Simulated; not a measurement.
Species: Er3+. Configuration: [Xe] 4f11. Calculated with a radial shooting solver on a logarithmic mesh with Libxc functionals: scalar-relativistic Kohn-Sham, PBEsol, spin-polarised, spherical densities, point nucleus; open shells are filled with parallel spins first (spin-orbit coupling, left out, can overturn this in heavy ions).

X-ray form factor f0, the Fourier transform of the density (f0(0) = 65):

sin(theta)/lambda (1/angstrom)  f0 (electrons)
0.05                                    64.396
0.1                                     62.674
0.15                                    60.077
0.2                                     56.923
0.25                                    53.523
0.3                                     50.125
0.4                                     43.898
0.5                                     38.686
0.6                                     34.351
0.8                                     27.527
1                                       22.603
1.25                                    18.582
1.5                                     16.070
2                                       12.568

Timing: the run behind this took 0.41 s (wall time) on one thread (processor not recorded).
